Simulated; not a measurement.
Program: an electronic-structure code. Geometries: PBE0-D4/def2-TZVP. ΔE: electronic, gas phase. CCSD(T)/CBS is the MP2 limit (def2-TZVPP, def2-QZVPP) plus CCSD(T) − MP2 in def2-TZVPP, frozen cores. Functionals use def2-TZVPP. For Mg outer-core shells are correlated without core-valence functions, which leaves a few kJ/mol of doubt a bond. Scalar relativity is left out up to krypton. One conformer a species, not always the lowest.

Reaction (substitution at a C–Mg bond): `C[O][Mg][CH3]` + `C[O][Zn][OH]` → `C[O][Zn][O]C` + `C[O][MgH]`

**Question.** Is it downhill or uphill in electronic energy at CCSD(T)/CBS, and by how much? (Estimate.)

**Answer.** Computed: Uphill: ΔE = +1.07 eV.

**Question.** What do these levels give: BLYP-D4, BLYP, PBE0, RPA@PBE/def2-TZVPP, HF/def2-TZVPP, HF/def2-QZVPP? (Estimate.)

**Answer.** The calculation gave: BLYP-D4 0.90, BLYP 0.95, PBE0 0.96, RPA@PBE/def2-TZVPP 0.90, HF/def2-TZVPP 0.75, HF/def2-QZVPP 0.75 eV.

Largest T1 diagnostic among the species: 0.017.

At CCSD(T), def2-SVP lies −0.41 eV from the extrapolated value and def2-TZVPP −0.09 eV. In def2-TZVPP, CCSD(T) changes the Hartree–Fock value by +0.24 eV (the triples alone add +0.02 eV) and MP2 changes it by +0.34 eV. From BLYP to BHLYP (50 % exact exchange), in def2-TZVPP and without D4, ΔE moves by −0.06 eV.

Wall-clock times of runs on species here (7 to 11 atoms): BLYP-D4/def2-TZVPP single point (4 runs), 1.4 to 2.5 s each; PBE0-D4/def2-TZVP vibrational analysis (4 runs), 50 s to 3 min each. They ran on 2 to 4 threads of Arm Neoverse V1 or Arm Neoverse V2 (where recorded). Some hosts were shared, and the program was a development build.
